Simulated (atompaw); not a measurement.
## Pseudopotential generation for zinc: PAW (atompaw), PBE, scalar-relativistic.

Zn (Z = 30), PAW, made with atompaw 4.2.0.5 (PBE, scalar-relativistic). Core [Ne], reference 3s2 3p6 3d10 4s2 4p0. Waves: 3s (bound): rc 0.95 bohr; 4s (bound): rc 1.25 bohr; 3p (bound): rc 0.75 bohr; 4p (bound, empty): rc 1.40 bohr; 3d (bound): rc 1.40 bohr; 3d channel at -0.15 Ry: rc 1.40 bohr. Local part: troulliermartins scheme with l = 3 at 0.5 Ry, radius 1.20 bohr. Core correction: smooth core density matched at 0.80 bohr. Augmentation charge: gaussian compensation charge, radius 1.20 bohr; PAW radius 1.40 bohr; waves and projectors: custom polynom2 7 10 vanderbiltortho.

What the tests gave:

```json
{"Lowest eigenvalue of the overlap operator": "0.61 (p channel)", "Overlap eigenvalues printed by atompaw (projector basis)": "0.615, 0.691, 0.99, 199, 1.2e+04, 2.25e+04", "Share of each valence orbital outside the PAW sphere": "3s 1 %, 4s 92 %, 3p 3 %, 4p 98 %, 3d 15 %"}
```

A Bessel basis up to 400 Ry misses an occupied level by 5.90 Ry, so cutoffs and ghosts were not judged.

Generation and tests took about 6 s on one core of a shared server CPU.
